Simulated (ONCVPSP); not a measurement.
# Po: ONCV pseudisation with LDA (Perdew-Zunger), scalar-relativistic reference atom.

Po, optimised norm-conserving Vanderbilt (ONCV), made with ONCVPSP 4.0.1 (LDA (Perdew-Zunger), scalar-relativistic). Core [Kr] 4d10 4f14, reference 5s2 5p6 5d10 6s2 6p2 (charge +2). Waves: 5s+6s: rc 1.30 bohr, ncon 4, nbas 8, qcut 9.9 1/bohr, 2 projectors; 5p+6p: rc 1.15 bohr, ncon 4, nbas 8, qcut 13.3 1/bohr, 3 projectors, debl 2.3 Ha; 5d: rc 1.70 bohr, ncon 4, nbas 9, qcut 9.8 1/bohr, 3 projectors, debl 3.6 Ha. Local part: polynomial inside 1.15 bohr (lpopt 5, dvloc0 6 Ha). Core correction: Teter function, fcfact 2.75, rcfact 1.

All-electron outer shells of the reference configuration (LDA (Perdew-Zunger), scalar-relativistic, ld1.x):

```tsv
shell	level (eV)	outermost node (bohr)	outermost maximum (bohr)
4d	-477.28	0.18	0.38
4f	-192.00	–	0.34
5s	-190.57	0.43	0.76
5p	-124.69	0.47	0.83
5d	-51.63	0.50	0.99
6s	-34.35	0.95	1.77
6p	-21.48	1.10	2.16
```

Task: Does the generator finish with these settings?

Result: Yes, a potential is produced and its reference levels are reproduced.

Task: Estimate the cutoffs (Ha) at which the residual kinetic energy of the hardest occupied pseudo-wave falls to 1 and 0.1 mHa per electron.

Result: 60 Ha and 69 Ha.

Task: What does a ghost test show?

Result: No bound ghost flagged; no localised positive-energy state flagged.

Task: Tests: 5s2 5p6 5d10 6s2 6p4; 5s2 5p6 5d10 6s2 6p3; 5s2 5p6 5d10 6s2 6p1; 5s2 5p6 5d10 6s0 6p6. Which has the largest error in its energy relative to the reference configuration, and how large is it?

Result: 5s2 5p6 5d10 6s2 6p1, with -12 meV (all-electron minus pseudo) on +25.87 eV.

The ONCVPSP run behind this took 7 s on one thread (processor not recorded).
